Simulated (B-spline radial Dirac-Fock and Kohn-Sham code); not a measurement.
# Pa³⁺: non-radiative channels of the 2p1/2 vacancy

System: Pa³⁺, 1s2 2s2 2p6 3s2 3p6 3d10 4s2 4p6 4d10 4f14 5s2 5p6 5d10 5f2 6s2 6p6, inside a Watson sphere of charge -3 and radius 2 Å (a model of the Madelung potential; inside it an electron's potential energy is raised by 21.6 eV).

Input file task.json (cfg lists n, l and occupation; rrms is the nuclear radius in fm):

```json
{"items": [{
  "Z": 91,
  "q": 3,
  "cfg": [[1, 0, 2], [2, 0, 2], [2, 1, 6], [3, 0, 2], [3, 1, 6], [3, 2, 10], [4, 0, 2], [4, 1, 6], [4, 2, 10], [4, 3, 14], [5, 0, 2], [5, 1, 6], [5, 2, 10], [5, 3, 2], [6, 0, 2], [6, 1, 6]],
  "A": 231,
  "rrms": 5.6995,
  "watson": [-3, 2.0],
  "do": ["binding", "quiet", "decay"],
  "holes": ["K", "L1", "L2", "L3", "M1", "M2", "M3", "M4", "M5", "N1", "N2", "N3", "N4", "N5", "N6", "N7"]
}]}
```

Run with: `python xray_run.py task.json out`

The computed values come from a B-spline atomic structure program: independent-particle radiative and Coulomb Auger rates from relativistic LDA hole-state orbitals, with Dirac-Fock energies. Kinetic energies are configuration averages from the vacuum level; the two-hole energies are estimated from single-hole states.

```csv
transition,kinetic energy (eV),width (meV),share (%)
L2-L3M5,5.75,291,6.9
L2-L3N2,2288.6,244,5.8
L2-L3N4,2771.3,275,6.5
L2-L3N5,2814.2,68.0,1.6
L2-M1M2,9841.3,137,3.2
L2-M2M2,10180.8,134,3.2
L2-M2M3,11026.6,338,8.0
L2-M2M4,11597.2,155,3.7
L2-M2M5,11754.6,230,5.4
L2-M3M4,12424.2,186,4.4
L2-M4M4,12984.0,136,3.2
L2-M4M5,13151.0,552,13.0
L2-M2N2,14017.7,57.3,1.4
L2-M2N3,14236.2,84.9,2.0
L2-M4N5,15937.1,122,2.9
L2-M5N4,16063.2,89.6,2.1
```

Channels within a few eV of threshold rest on estimated energies and may be closed in reality. The listed channels hold 73 % of the non-radiative rate. Summed by principal shells, of 4.24 eV in all: LMM 46.0 %, LMN 19.9 %, LLN 16.4 %, LLM 6.9 %, LMO 3.9 %, LLO 3.2 %.
